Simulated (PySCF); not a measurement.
Relaxation of singlet AtS₃⁻

These are results of PySCF, PBE0, basis At def2-SVPD with ECP60, S def2-SVPD (scalar-relativistic core potentials, no spin–orbit coupling, density fitting), not measurements. A (50,194) grid was used.

A hand-made T-shaped start, of C2v symmetry, held to at least that symmetry:

```xyz
4
charge -1 multiplicity 1, angstrom
At    0.0000    0.0000   -0.2594
S     0.0000    0.0000    2.0606
S     2.3186    0.0000   -0.1784
S    -2.3186    0.0000   -0.1784
```

(1) What does it relax to?

(2) How much energy is released, and in how many steps?

## Answers

(1) It ends at D3h with At–S 2.514 Å (×3); S–At–S 120.0° (×3) (after a last refinement on a finer grid). A frequency run shows 1 imaginary mode, down to 259i cm⁻¹, so it is a saddle point. Other isomers or separated fragments may lie lower.

(2) 157.2 kJ/mol in 12 steps.

With an element this heavy the missing spin–orbit coupling can shift these numbers.

Of two timed runs behind this (inputs of 4 atoms), the shorter needed 64 s of wall time and the longer 77 s, on 4 threads (processor not recorded).
